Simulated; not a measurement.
Cost and result for the atomization energy of C3H6BClO (12 atoms, 12 bonds).

Z-matrix (Å, degrees):
```
B
C 1 1.637
C 1 1.590 2 84.6
Cl 1 1.925 2 106.5 3 86.1
H 1 1.196 2 128.6 3 -135.2
C 2 1.557 1 89.4 3 -8.7
H 2 1.092 1 113.9 3 104.0
H 2 1.089 1 117.7 3 -126.4
O 3 1.285 1 138.5 2 -170.1
H 6 1.098 2 116.1 1 123.3
H 6 1.093 2 116.2 1 -108.3
H 9 0.971 3 111.8 1 -170.6
```

The species carries charge 0 and has multiplicity 1. The bonds changed during the relaxation, so this is another structure than the one it started from. Geometry: relaxed with PBE0-D4/def2-TZVP. It is one conformer, not always the lowest. Program: an electronic-structure code. All runs use 4 threads of an Arm Neoverse V1 on a shared host. Times are those of one run each, without the atoms' runs, and a repeat can differ threefold. Electronic energies, without spin–orbit coupling; frozen cores. CCSD(T)/CBS adds CCSD(T) − MP2 in def2-TZVPP to the MP2 limit, and its time is that of the two runs behind it. T1 = 0.015. HSE06 is the plane-wave form, built on full-range PBE exchange.

CCSD(T)/CBS is a level of theory with its own doubt, some kJ/mol a heavy atom from the limit and from the frozen cores, so smaller differences don't rank the functionals.

```json
{"level": "BLYP-D4/def2-TZVPP", "functions": "281", "wall time": "3.2 s"}
{"level": "PBE-D4/def2-TZVPP (with forces)", "functions": "281", "wall time": "3.7 s"}
{"level": "PBE0-D4/def2-TZVPP", "functions": "281", "wall time": "4.8 s"}
{"level": "HSE06-D4/def2-TZVPP", "functions": "281", "wall time": "5 s"}
{"level": "r2SCAN-D4/def2-TZVPP (with forces)", "functions": "281", "wall time": "7 s"}
{"level": "r2SCANh-D4/def2-TZVPP", "functions": "281", "wall time": "8 s"}
{"level": "PBE-QIDH/def2-TZVPP", "functions": "281", "wall time": "9.5 s"}
{"level": "CCSD(T)/def2-SVP", "functions": "118", "wall time": "11 s"}
{"level": "ωB97X-V/def2-TZVPP", "functions": "281", "wall time": "11 s"}
{"level": "ωB97M-V/def2-TZVPP (with forces)", "functions": "281", "wall time": "17 s"}
{"level": "MP2/def2-QZVPP", "functions": "535", "wall time": "37 s"}
{"level": "CCSD(T)/def2-TZVPP", "functions": "281", "wall time": "6.1 min"}
{"level": "CCSD(T)/CBS(def2)", "functions": "–", "wall time": "6.7 min"}
```

Task: What atomization energy does each give, and how far from CCSD(T)/CBS? (Estimate.)

Result: the program gave:
| level | atomization (kcal/mol) | difference from CCSD(T)/CBS | per bond |
| --- | --- | --- | --- |
| BLYP-D4/def2-TZVPP | 1122.6 | 3.2 | 0.3 |
| PBE-D4/def2-TZVPP (with forces) | 1162.2 | 42.8 | 3.6 |
| PBE0-D4/def2-TZVPP | 1138.4 | 19.0 | 1.6 |
| HSE06-D4/def2-TZVPP | 1139.5 | 20.1 | 1.7 |
| r2SCAN-D4/def2-TZVPP (with forces) | 1134.0 | 14.6 | 1.2 |
| r2SCANh-D4/def2-TZVPP | 1126.2 | 6.8 | 0.6 |
| PBE-QIDH/def2-TZVPP | 1125.2 | 5.8 | 0.5 |
| CCSD(T)/def2-SVP | 1071.1 | -48.3 | -4.0 |
| ωB97X-V/def2-TZVPP | 1125.9 | 6.5 | 0.5 |
| ωB97M-V/def2-TZVPP (with forces) | 1130.3 | 10.9 | 0.9 |
| MP2/def2-QZVPP | 1134.6 | 15.2 | 1.3 |
| CCSD(T)/def2-TZVPP | 1091.9 | -27.5 | -2.3 |
| CCSD(T)/CBS(def2) | 1119.4 | 0.0 | 0.0 |

At CCSD(T), def2-SVP lies −48.4 kcal/mol from the extrapolated value and def2-TZVPP −27.5 kcal/mol: correlation converges slowly with the basis, and small sets miss more of it in the bonded molecule than in its fragments. From r2SCAN to r2SCAN0 (25 % exact exchange), in def2-TZVPP and without D4, the atomization energy moves by −19.1 kcal/mol: exact exchange takes away binding that semilocal exchange gives to molecules. The D4 term adds +10.8 kcal/mol with B3LYP and +5.6 kcal/mol with PBE0; it sums over pairs of atoms, weighted by their polarisabilities, and B3LYP, whose exchange is more repulsive, gets the larger term.

B3LYP here is the variant with VWN-RPA as its local correlation; programs differ in this.
